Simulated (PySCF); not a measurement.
## Two-component Hartree-Fock for Pu⁸³⁺ (plutonium, charge +83)

Start: [Ne] 3s1; 3s1/2 filled at m_j = +1/2. Calculated with PySCF 2.14 in an uncontracted even-tempered set (17 s from 36 bohr⁻², ratio 2.4; 15 p from 46 bohr⁻², ratio 2.4; 4 d from 150 bohr⁻², ratio 2.6; 4 f from 220 bohr⁻², ratio 2.6): generalised Hartree-Fock with the X2C-1e Hamiltonian and a Gaussian nucleus; one run each with spin-orbit coupling (SO) switched off, then screened by Boettger's factors.

```tsv
spinor shell	electrons	ε, spin-free (eV)	ε, screened SO (eV)	weight of nominal j (screened SO)	rms radius, screened SO (bohr)
1s1/2	2	-131217.2	-131150.3	1.000	0.0148
2s1/2	2	-31412.1	-31395.2	1.000	0.0590
2p1/2	2	-27413.4	-30669.9	1.000	0.0493
2p3/2	4	-27413.4	-26286.4	1.000	0.0586
3s1/2	1	-12861.3	-12858.3	1.000	0.142
```

```
   quantity     spin-free   screened SO
E (hartree)  -19492.80634  -19568.98432
        M_J           1/2           1/2
       ⟨J²⟩         0.750         0.750
       ⟨L²⟩         0.000         0.107
       ⟨S²⟩         0.750         0.857
```

Each row is a mean over spinors that exchange with the open shell spreads.

Breit and QED terms are absent; they matter most for the inner s and p1/2 levels.

Densities and radii are taken from the X2C orbitals without a picture-change correction, which distorts them close to the nucleus.

Without spin-orbit coupling the j labels of p, d and f shells carry no meaning; the spin-free column gives the mean over the occupied spinors of each nl shell.
